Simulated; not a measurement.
Results of a calculation; reference values are marked as such.
All-electron atom: the lawrencium ion Lr13+ in [Rn] 5f4. Level of theory: Dirac Kohn-Sham, PBE, spin-unpolarised, spherical densities, point nucleus; open shells are shared between the two j in proportion to 2j + 1 (a radial shooting solver on a logarithmic mesh with Libxc functionals).

Normalised radial functions P(r) = r R(r) (large component), r in bohr:

| r | 6d5/2 |
|---|---|
| 0.002384 | 0.0002 |
| 0.003672 | 0.0006 |
| 0.005701 | 0.0020 |
| 0.008781 | 0.0062 |
| 0.01353 | 0.0185 |
| 0.02083 | 0.0507 |
| 0.03209 | 0.1217 |
| 0.04943 | 0.2348 |
| 0.07614 | 0.3064 |
| 0.1173 | 0.1292 |
| 0.1807 | -0.3014 |
| 0.2783 | -0.3178 |
| 0.4286 | 0.3963 |
| 0.6656 | 0.4265 |
| 1.025 | -0.6905 |
| 1.579 | -0.9443 |
| 2.432 | -0.2609 |
| 3.747 | -0.0115 |

6d5/2 (empty): eigenvalue -179.57 eV, 3 radial nodes at r = 0.135, 0.345, 0.798 bohr, <r> = 1.41 bohr, 90 % of the charge inside 1.97 bohr.

The run behind this took 0.21 s (wall time) on one thread (processor not recorded).
